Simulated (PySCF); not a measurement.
**Magnetic susceptibility: Fe(CO)4(C2H4), C6H4FeO4**

Cartesian coordinates in Å; atom numbers follow the order of the lines, from 1:
```xyz
15

Fe   -0.554    0.001    0.002
C    -0.818    0.008    1.751
O    -1.121    0.008    2.856
C    -0.828   -0.013   -1.745
O    -1.132   -0.021   -2.850
C     1.754   -0.678   -0.006
C     1.754    0.683   -0.009
H     1.918   -1.229    0.911
H     1.910   -1.231   -0.923
H     1.911    1.234   -0.927
H     1.918    1.237    0.907
C    -1.364    1.585   -0.013
O    -1.999    2.539   -0.025
C    -1.359   -1.583    0.026
O    -1.990   -2.540    0.046
```

Level of theory: GIAO PW91/def2-SVP (def2-TZVP on Fe) magnetisability, rotational g tensor and spin-rotation constants, non-relativistic, gas phase (PySCF 2.14.0). Geometry: GFN2-xTB.

(1) How diamagnetic is it, and how anisotropic?

(2) Split it along the inertial axes a, b, c into diamagnetic and paramagnetic parts about the centre of mass, with the quadrupole moment.

(3) And the rotational g tensor?

## Answers

(1) Isotropic -1467 × 10⁻³⁰ J/T², or -88.4 × 10⁻⁶ cm³/mol; principal values -1646, -1444, -1311 × 10⁻³⁰ J/T², anisotropy 292 × 10⁻³⁰ J/T² (root of half the summed squared differences of the principal values). The susceptibility is in cgs units.

(2) 
| axis | χ (10⁻⁶ cm³/mol) | diamagnetic (10⁻⁶ cm³/mol) | paramagnetic (10⁻⁶ cm³/mol) | summed x² of all electrons (Å²) | quadrupole Θ (D Å) |
| --- | --- | --- | --- | --- | --- |
| a | -99.1 | -1311.2 | 1212.1 | 185.5 | -2.99 |
| b | -79.0 | -1419.1 | 1340.1 | 160.0 | -2.91 |
| c | -87.0 | -1465.8 | 1378.8 | 149.0 | +5.91 |

Anisotropies 2χaa − χbb − χcc = -32.3 and 2χbb − χaa − χcc = +28.1 × 10⁻⁶ cm³/mol. Θ is traceless in Buckingham's convention.

(3) 
```tsv
axis	rotational constant (GHz)	g	nuclear part	electronic part
a	0.9586	-0.0109	0.5350	-0.5459
b	0.8703	-0.0182	0.5298	-0.5479
c	0.8140	-0.0159	0.5114	-0.5273
```
Asymmetric top; isotopes 12C, 56Fe, 1H, 16O; no vibrational averaging.

The PySCF run behind this (15 atoms in its input) took 4.2 min on one thread of Arm Neoverse N1, with a peak memory of 1.2 GiB. The host was shared with other jobs, which can slow a run.
